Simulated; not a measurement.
Np79+, 14 electrons, occupied as [Ne] 3s2 3p2 (the NIST ground configuration). Calculated with a radial shooting solver on a logarithmic mesh with Libxc functionals: scalar-relativistic Kohn-Sham, PBE, spin-unpolarised, spherical densities, point nucleus.

Normalised radial functions P(r) = r R(r), r in bohr:

r	2s	2p	3p
0.0005973	0.8808	0.0183	0.0107
0.0007413	1.0153	0.0258	0.0151
0.00092	1.1657	0.0365	0.0213
0.001133	1.3251	0.0508	0.0296
0.001406	1.5042	0.0717	0.0418
0.001745	1.6937	0.1010	0.0588
0.002165	1.8875	0.1422	0.0827
0.002666	2.0690	0.1971	0.1146
0.003309	2.2378	0.2760	0.1603
0.004107	2.3662	0.3846	0.2230
0.005056	2.4257	0.5265	0.3045
0.006275	2.3870	0.7237	0.4172
0.007788	2.2058	0.9841	0.5644
0.009589	1.8568	1.3056	0.7436
0.0119	1.2782	1.7202	0.9694
0.01477	0.4629	2.2148	1.2279
0.01833	-0.5681	2.7694	1.4969
0.02257	-1.6924	3.3174	1.7248
0.02801	-2.8553	3.8259	1.8600
0.03477	-3.8112	4.1681	1.7974
0.0428	-4.3305	4.2347	1.4546
0.05312	-4.3009	3.9516	0.7402
0.06593	-3.6882	3.3107	-0.3094
0.08118	-2.7240	2.4621	-1.4664
0.1007	-1.6482	1.5408	-2.4964
0.125	-0.7935	0.7874	-2.9882
0.1552	-0.2893	0.3128	-2.7538
0.1911	-0.0794	0.0957	-1.9954
0.2371	-0.0137	0.0192	-1.0795
0.2943	-0.0014	0.0024	-0.4180
0.3624	-0.0001	0.0002	-0.1146
0.4497	0.0000	0.0000	-0.0185

2s: eigenvalue -29671 eV, 1 radial node at r = 0.0164 bohr, <r> = 0.0558 bohr, 90 % of the charge inside 0.0870 bohr. 2p: eigenvalue -25826 eV, 0 radial nodes, <r> = 0.0520 bohr, 90 % of the charge inside 0.0848 bohr. 3p: eigenvalue -10860.4 eV, 1 radial node at r = 0.0622 bohr, <r> = 0.137 bohr, 90 % of the charge inside 0.204 bohr.

Cost: the calculation behind this took 0.06 s of wall time on one thread (processor not recorded).
